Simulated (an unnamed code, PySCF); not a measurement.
BaCl, doublet, geometry from GFN2-xTB (such geometries of metal compounds can be far from the true shape) (the spin is typed, not shown lowest) (core potentials on Ba). Base run: CASSCF(5,7)/def2-SVP in PySCF.

PySCF was given this input:
```python
from pyscf import gto, scf, mcscf
import numpy

mol = gto.M(
    atom='''
Ba   -0.000000   -0.000000   -0.585542
Cl    0.000000    0.000000    1.928843
''',
    basis='def2-svp',
    ecp={'Ba': 'def2-svp'},
    charge=0,
    spin=1,
    verbose=4,
)

mf = scf.ROHF(mol)
mf.kernel()
mc = mcscf.CASSCF(mf, 7, 5)
mc.fix_spin_(ss=0.75)
mc.kernel()
occ = numpy.linalg.eigvalsh(mc.fcisolver.make_rdm1(mc.ci, mc.ncas, mc.nelecas))[::-1]
ss = mc.fcisolver.spin_square(mc.ci, mc.ncas, mc.nelecas)[0]
print('natural occupations', occ.round(4), ' <S^2>', round(ss, 4))
```

All rows were run with PySCF, whose def2-SVP has 41 basis functions for this molecule.

Variants of this job, named by their change:

```tsv
change	ΔE vs base (mEh)	natural occupations	<S^2> of the state	outcome
base	0.000	1.98 1.98 1.00 0.01 0.01 0.01 0.01	0.75	converged
state_average = 2 states	6.125	-	-	converged
active space = 7 electrons, 8 orbitals	-21.711	1.99 1.99 1.98 1.00 0.01 0.01 0.01 0.01	0.75	converged
active space = 9 electrons, 9 orbitals	-	-	-	not converged
active space = 5 electrons, 6 orbitals	6.132	1.99 1.98 1.00 0.01 0.01 0.01	0.75	converged
conv_tol = 1e-5	0.002	1.98 1.98 1.00 0.01 0.01 0.01 0.01	0.75	converged
correction = SC-NEVPT2	(withheld)	1.98 1.98 1.00 0.01 0.01 0.01 0.01	0.75	converged
fix_spin_ = off	0.000	1.98 1.98 1.00 0.01 0.01 0.01 0.01	0.75	converged
active space = 3 electrons, 3 orbitals	37.321	2.00 1.00 0.00	0.75	converged
```

Task: One entry is withheld; supply it.

Result: 
- correction = SC-NEVPT2, ΔE vs base (mEh): -166.2

Active orbitals are taken around the Fermi level unless the row says otherwise; CASSCF can end in different local minima. State-averaged rows give the lowest state.

Open shells are given as the SCF converged; they aren't shown to be the lowest states, and a large step between rows can be another state.
